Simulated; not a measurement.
System: C5H9O, net charge 0, doublet state. It need not be the lowest isomer of its formula. 
Coordinates optimised at B3LYP-D3(BJ)/def2-TZVP:
SMILES: C(=O)CC[CH]C
```xyz
15

C     -2.5635    -0.7549    -0.3521
C     -1.6496     0.3473    -0.7495
C     -0.3802     0.6039    -0.0158
C      0.7219    -0.4152    -0.3477
C      2.0171    -0.1949     0.3846
O      2.2182     0.6791     1.1869
H     -2.6518    -0.8262     0.7369
H     -2.2084    -1.7392    -0.6967
H     -3.5639    -0.6238    -0.7679
H     -1.8110     0.8425    -1.6995
H     -0.5523     0.5712     1.0651
H     -0.0009     1.6036    -0.2354
H      0.3977    -1.4396    -0.1261
H      0.9504    -0.4184    -1.4207
H      2.8211    -0.9204     0.1319
```
Charge 0, spin multiplicity 2.

Computed values are from the program. Valence correlation only, unless marked. UHF or UKS for open shells. No spin-orbit coupling. Non-relativistic. CBS(X,Y): correlation extrapolated as X^-3; Hartree-Fock from the larger set. [CCSD(T)-MP2]/basis is that difference in the basis named.

Question: What is the dipole moment at CCSD(T)/aug-cc-pVDZ?

Answer: 2.67 D.

Question: What is the T1 diagnostic at CCSD/cc-pVTZ?

Answer: 0.013.

Question: What is the total energy at RI-MP2/CBS(cc-pVTZ,cc-pVQZ)+[CCSD(T)-MP2]/cc-pVTZ?

Answer: -270.7756 Eh.

Question: What is the atomisation energy De at RI-MP2/CBS(cc-pVTZ,cc-pVQZ)+[CCSD(T)-MP2]/cc-pVTZ?

Answer: 6077.6 kJ/mol.
